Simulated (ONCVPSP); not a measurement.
PW91 ONCV dataset for Al (Z = 13), scalar-relativistic all-electron reference.

```
Element                 : aluminium (Al)
Generator               : ONCVPSP 4.0.1
Type                    : optimised norm-conserving Vanderbilt (ONCV)
Functional              : PW91
Relativity              : scalar-relativistic
Frozen core             : [Ne]
Valence charge          : 3
Reference configuration : 3s2 3p1
Partial waves           : 3s: rc 1.60 bohr, ncon 4, nbas 7, qcut 4.8 1/bohr, 2 projectors, debl 0.6 Ha; 3p: rc 2.55 bohr, ncon 4, nbas 8, qcut 3.5 1/bohr, 2 projectors, debl 3.4 Ha; d scattering state at 0.14 Ha: rc 2.60 bohr, ncon 4, nbas 7, qcut 4 1/bohr, 2 projectors, debl 1.3 Ha
Local potential         : polynomial inside 1.30 bohr (lpopt 5, dvloc0 0 Ha)
Core correction         : Teter function, fcfact 4, rcfact 1.65
```

All-electron outer shells of the reference configuration (PW91, scalar-relativistic, ld1.x):

```
shell  level (eV)  outermost node (bohr)  outermost maximum (bohr)
   2s     -108.23                   0.16                      0.50
   2p      -69.80                      –                      0.43
   3s       -7.79                   0.80                      2.09
   3p       -2.74                   0.82                      2.64
```

Results:

| Property | Result |
| --- | --- |
| Cutoffs needed | 5.6 Ha and 37 Ha (the cutoffs (Ha) at which the residual kinetic energy of the hardest occupied pseudo-wave falls to 1 and 0.1 mHa per electron) The cutoffs count occupied waves only; projector 2 of the p channel, the hardest unoccupied one, needs 14 Ha at the loose tolerance. |
| Ghost test | ghosts flagged at negative energy: s at -94.5 eV; no localised positive-energy state flagged; a true bound ghost makes a file unfit for plane-wave use |
| Largest excitation error | -87 meV (all-electron minus pseudo) for 3s1 3p0, out of 4 test configurations |
| rms error of d²Exc/dni dnj | 1.81 mHa without and 2.38 mHa with the model core |

Generation and tests took about 3.8 s on one core of a shared server CPU.
